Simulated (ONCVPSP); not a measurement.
## Before and after: ONCV potential for actinium (Ac)

```
Element                 : Ac
Generator               : ONCVPSP 4.0.1
Type                    : optimised norm-conserving Vanderbilt (ONCV)
Functional              : LDA (Perdew-Wang 92)
Relativity              : fully relativistic
Frozen core             : [Xe] 4f14 5d10
Valence charge          : 11
Reference configuration : 6s2 6p6 6d1 7s1.75 7p0.25
Partial waves           : 6s+7s: rc 3.00 bohr, ncon 3, nbas 6, qcut 5.1 1/bohr, 2 projectors; 6p+7p: rc 3.35 bohr, ncon 3, nbas 6, qcut 5 1/bohr, 3 projectors, debl 0.8 Ha; 6d: rc 3.70 bohr, ncon 4, nbas 9, qcut 3.6 1/bohr, 3 projectors, debl 2.5 Ha; f scattering state at 0.46 Ha: rc 3.80 bohr, ncon 4, nbas 7, qcut 2.6 1/bohr, 2 projectors, debl 3.9 Ha
Local potential         : polynomial inside 2.05 bohr (lpopt 5, dvloc0 0 Ha)
Core correction         : polynomial model core, fcfact 0.65
```

Open shells are filled in proportion to 2j + 1.

In the f channel the program set the typed energies aside and used -0.006, 3.894 Ha (j = l + 1/2; the other j can differ).

All-electron outer shells of the reference configuration (LDA (PZ), scalar-relativistic, ld1.x):

```csv
shell,level (eV),outermost node (bohr),outermost maximum (bohr)
5d,-80.52,0.45,0.86
6s,-41.16,0.83,1.45
6p,-20.58,0.95,1.75
7s,-4.30,1.90,3.71
6d,-2.63,1.17,2.65
7p,-1.42,2.39,5.20
```

Change: s: qcut 5.6; p: qcut 5.5; d: qcut 4; f: qcut 2.9.

Cutoffs: the cutoffs (Ha) at which the residual kinetic energy of the hardest occupied pseudo-wave falls to 1 and 0.1 mHa per electron; they do not see the model core or the augmentation charge, which bear on the density cutoff. Errors are all-electron minus pseudo energies relative to the spin-unpolarised reference configuration.

Question: How do hardness, ghosts and transferability respond?

Answer: The potential gets harder (6.4 Ha and 8.4 Ha → 7.0 Ha and 9.2 Ha); of the 4 tests that both files solve, the error grows in 0 and shrinks in 2 by more than 15 % and 0.3 meV (median size 2.2 → 1.7 meV); the range in which the d5/2 phases agree narrows (upper end at the end of the scan → 0.8); neither file shows a bound ghost.

| quantity | base | changed |
| --- | --- | --- |
| cutoff, loose | 6.4 Ha | 7.0 Ha |
| cutoff, tight | 8.4 Ha | 9.2 Ha |
| loose cutoff by channel | s 6.4 Ha, p 5.1 Ha, d 3.9 Ha | s 7.0 Ha, p 5.1 Ha, d 4.1 Ha |
| bound ghosts | none | none |
| GHOST(+) flags under 300 eV | s at 48.5 eV, p3/2 at 130.1 eV | s at 62.9 eV, p3/2 at 132.7 eV |
| error for 6s2 6p6 6d1 7s2 7p0, meV [ΔE -0.70 eV] | 0.0 | 0.0 |
| error for 6s2 6p6 6d1 7s1 7p0, meV [ΔE 5.75 eV] | -0.7 | -0.6 |
| error for 6s2 6p6 6d1 7s0 7p0, meV [ΔE 17.26 eV] | -5.9 | -4.7 |
| error for 6s2 6p6 6d1 7s0 7p1, meV [ΔE 9.33 eV] | -3.6 | -2.8 |
| s: phases at 3.04 bohr within 0.05 rad from the reference energy up to (Ha; the scan ends near 5) | 1.6 | 2.0 |
| p3/2: phases at 3.41 bohr within 0.05 rad from the reference energy up to (Ha; the scan ends near 5) | 2.8 | 2.9 |
| p1/2: phases at 3.41 bohr within 0.05 rad from the reference energy up to (Ha; the scan ends near 5) | 2.5 | 2.5 |
| d5/2: phases at 3.75 bohr within 0.05 rad from the reference energy up to (Ha; the scan ends near 5) | to the end of the scan | 0.8 |
| d3/2: phases at 3.75 bohr within 0.05 rad from the reference energy up to (Ha; the scan ends near 5) | to the end of the scan | to the end of the scan |
| f7/2: phases at 3.87 bohr within 0.05 rad from the reference energy up to (Ha; the scan ends near 5) | 0.1 | 0.1 |
| f5/2: phases at 3.87 bohr within 0.05 rad from the reference energy up to (Ha; the scan ends near 5) | 0.1 | 0.1 |
| rms error of d²Exc/dni dnj with the model core, mHa | 1.35 | 1.38 |

Run times: of two timed runs behind this, the shorter took 15 s of wall time and the longer 18 s, on one thread (processor not recorded).
